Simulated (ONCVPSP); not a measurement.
**How hard is this Pu ONCV potential?**

| Quantity | Value |
| --- | --- |
| Element | plutonium |
| Generator | ONCVPSP 4.0.1 |
| Type | optimised norm-conserving Vanderbilt (ONCV) |
| Functional | LDA (Perdew-Wang 92) |
| Relativity | fully relativistic |
| Frozen core | [Xe] 4f14 5d10 |
| Valence charge | 16 |
| Reference configuration | 5f6 6s2 6p6 7s2 |
| Partial waves | 6s+7s: rc 2.45 bohr, ncon 4, nbas 7, qcut 5.9 1/bohr, 2 projectors; 6p: rc 1.95 bohr, ncon 3, nbas 8, qcut 4.6 1/bohr, 1 projector; d scattering state at 0.32 Ha: rc 2.20 bohr, ncon 4, nbas 8, qcut 4.9 1/bohr, 2 projectors, debl 3.6 Ha; 5f: rc 1.30 bohr, ncon 3, nbas 7, qcut 8.7 1/bohr, 2 projectors, debl 1.1 Ha |
| Local potential | polynomial inside 1.20 bohr (lpopt 5, dvloc0 0 Ha) |
| Core correction | none |

Open shells are filled in proportion to 2j + 1.

In the d channel the program set the typed energies aside and used 0.050, 3.650 Ha (j = l + 1/2; the other j can differ).

Task: For each optimised wave give the share of its norm inside rc, the residual kinetic energy above qcut (Ha) and the cutoffs (Ha) for errors of 10, 1, 0.1 and 0.01 mHa per electron.

Result:

```csv
wave,norm inside rc,residual KE,10 mHa,1 mHa,0.1 mHa,0.01 mHa
6s,0.974,1.4e-07,7.5,10.4,12.6,14.2
7s,0.091,1.7e-07,5.8,9.7,12.5,14.4
6p j=3/2,0.607,6.3e-04,5.2,9.8,51.6,92.8
6p j=1/2,0.775,4.2e-04,4.7,7.7,50.1,91.7
d projector 1 j=5/2,0.362,2.7e-05,3.6,5.2,10.4,17.8
d projector 2 j=5/2,0.162,1.1e-03,9.4,12.0,17.1,45.5
d projector 1 j=3/2,0.400,3.9e-05,3.9,5.5,10.6,26.9
d projector 2 j=3/2,0.172,1.3e-03,8.9,12.2,24.1,54.2
5f j=7/2,0.509,5.1e-03,35.4,95.0,177.2,not reached
f projector 2 j=7/2,0.109,2.3e-03,33.1,41.3,96.8,227.7
5f j=5/2,0.541,6.0e-03,35.9,112.6,181.4,not reached
f projector 2 j=5/2,0.105,2.6e-03,33.4,42.0,100.0,229.8
```

The occupied waves need 113 Ha and 181 Ha for 1 and 0.1 mHa. Note: ghosts flagged at negative energy: s at -177.6 eV, p3/2 at -84.1 eV, p1/2 at -46.7 eV; GHOST(+) flagged for d5/2 at 120.6 eV, d3/2 at 130.1 eV. A true bound ghost makes a file unfit for plane-wave use. 2 of 4 tests not solved or not reliable.

Run time: the ONCVPSP run behind this took 7.8 s of wall time on one thread (processor not recorded).
